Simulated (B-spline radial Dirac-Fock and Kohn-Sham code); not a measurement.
# Subshell cross sections of Rf⁴⁺, photon energy 2190 eV

System: the Rf⁴⁺ ion, configuration [Rn] 5f14 (predicted ground configuration).

Input file task.json (cfg lists n, l and occupation; rrms is the nuclear radius in fm):

```json
{"items": [{
  "Z": 104,
  "q": 4,
  "cfg": [[1, 0, 2], [2, 0, 2], [2, 1, 6], [3, 0, 2], [3, 1, 6], [3, 2, 10], [4, 0, 2], [4, 1, 6], [4, 2, 10], [4, 3, 14], [5, 0, 2], [5, 1, 6], [5, 2, 10], [5, 3, 14], [6, 0, 2], [6, 1, 6]],
  "A": 267,
  "rrms": 5.9532,
  "do": ["binding", "quiet", "photo"],
  "hv": [33.1, 47.7, 65.6, 74.2, 83.6, 86.3, 103.0, 112.0, 134.0, 418.0, 426.0, 427.0, 449.0, 2110.0, 2190.0, 2440.0, 6710.0, 9890.0, 10300.0, 20300.0, 34100.0, 60000.0, 86500.0, 118000.0]
}]}
```

Command: `python xray_run.py task.json out`

These are calculated numbers from a B-spline atomic structure program; the model is independent-particle photoionisation in a Dirac-Hartree-Slater potential with a Latter tail, all multipoles, thresholds from Dirac-Fock ΔSCF. The asymmetry parameter β is from the dipole term alone. Kinetic energies are from the vacuum level.

The last column is dσ/dΩ = σ/(4π) · [1 + β P₂(cos θ)] at θ = 0° from the polarisation vector of linearly polarised light.

| subshell | electrons | binding (eV) | kinetic (eV) | σ (kb) | β | dσ/dΩ (kb/sr) |
| --- | --- | --- | --- | --- | --- | --- |
| N2 (4p1/2) | 2 | 2098.8 | 91.16 | 11.5 | -0.47 | 0.484 |
| N3 (4p3/2) | 4 | 1625.6 | 564.4 | 79.8 | 0.62 | 10.3 |
| N4 (4d3/2) | 4 | 1288.5 | 901.5 | 115 | 0.55 | 14.2 |
| N5 (4d5/2) | 6 | 1206.5 | 983.5 | 174 | 0.97 | 27.3 |
| N6 (4f5/2) | 6 | 761.5 | 1428.5 | 202 | 0.94 | 31.2 |
| N7 (4f7/2) | 8 | 738.9 | 1451.1 | 254 | 0.96 | 39.7 |
| O1 (5s) | 2 | 592.5 | 1597.5 | 6.91 | 1.24 | 1.23 |
| O2 (5p1/2) | 2 | 499.5 | 1690.5 | 5.85 | 1.22 | 1.03 |
| O3 (5p3/2) | 4 | 375.2 | 1814.8 | 24.6 | 1.20 | 4.31 |
| O4 (5d3/2) | 4 | 238.4 | 1951.6 | 27.3 | 1.04 | 4.43 |
| O5 (5d5/2) | 6 | 219.9 | 1970.1 | 39.4 | 1.34 | 7.32 |
| O6 (5f5/2) | 6 | 64.12 | 2125.9 | 23.7 | 1.12 | 3.99 |
| O7 (5f7/2) | 8 | 61.22 | 2128.8 | 29.2 | 1.12 | 4.93 |
| P1 (6s) | 2 | 127.0 | 2063.0 | 1.57 | 1.30 | 0.288 |
| P2 (6p1/2) | 2 | 95.22 | 2094.8 | 1.20 | 1.35 | 0.224 |
| P3 (6p3/2) | 4 | 72.73 | 2117.3 | 4.11 | 1.27 | 0.744 |

Branching ratios of the spin-orbit partners (statistical value in brackets): 4p 6.96 (2.00), 4d 1.51 (1.50), 4f 1.26 (1.33), 5p 4.21 (2.00), 5d 1.44 (1.50), 5f 1.23 (1.33), 6p 3.42 (2.00).

Run: 8.8 s of CPU time on 1 thread of AMD EPYC 7R43 64-Core Processor (shared host), peak memory 0.50 GiB.
